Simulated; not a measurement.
Results of a calculation; reference values are marked as such.
Dispersion coefficients C6 (hartree bohr^6) between ground-configuration atoms and ions, from the Casimir-Polder integral (3/pi) of alpha_A(iw) alpha_B(iw). Level of theory: non-relativistic Kohn-Sham, PBE, spin-polarised, spherical densities, point nucleus; open shells are filled with parallel spins first (spin-orbit coupling, left out, can overturn this in heavy ions) (a radial shooting solver on a logarithmic mesh with Libxc functionals). Response by self-consistent Sternheimer equations with the Hartree and adiabatic LDA kernel. For heavy and open-shell atoms this level of theory can miss by tens of per cent.

C6      Ra    Ga+     Eu    Nd+     C+    Bh+   No+    No
Ra    7345
Ga+  678.8  92.94
Eu    5224  503.1   3738
Nd+   2817  288.5   2025   1108
C+   243.8  36.19  181.7  106.1  14.44
Bh+   2042  251.7   1498  843.1  95.96  700.8
No+   2673  276.4   1923   1055  101.9  805.8  1005
No    5270  509.0   3772   2045  184.0   1514  1943  3806

Static polarisabilities (bohr^3): Ra ([Rn] 7s2) 335.0, Ga+ ([Ar] 3d10 4s2) 18.21, Eu ([Xe] 4f7 6s2) 218.7, Nd+ ([Xe] 4f4 6s1) 112.4, C+ ([He] 2s2 2p1) 6.016, Bh+ ([Rn] 5f14 6d4 7s2) 62.64, No+ ([Rn] 5f14 7s1) 105.5, No ([Rn] 5f14 7s2) 220.4. The combination rule 2 Ca Cb / ((alpha_b/alpha_a) Ca + (alpha_a/alpha_b) Cb) gives 647.4 for Ga+-Ra, against 678.8 from the integral.

Timing: 8 timed runs behind this took 0.17 to 2.4 s of wall time each (median 1.6 s), on one thread (processor not recorded).
